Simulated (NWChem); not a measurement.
```
                SMILES          formula  geometry optimised at
-  -------------------  ---------------  ---------------------
A       [Pb]([SH])[OH]  PbH2SO, singlet          PBE0/def2-SVP
B  [NH2][Ga]([NH2])[F]          GaN2H4F          PBE0/def2-SVP
C         [SH][Ge][OH]  GeH2SO, singlet          PBE0/def2-SVP
D               O[Si]S  SiH2SO, singlet          PBE0/def2-SVP
```

### Question
Rank by static isotropic polarisability, lowest first, as NWChem gives it at B3LYP/def2-SVPD; def2 core potentials past Kr. Flexible species stand in one conformer each, which need not be the lowest.

### Answer
B (43.9 bohr³), D (58.5 bohr³), C (61.1 bohr³), A (74.5 bohr³)
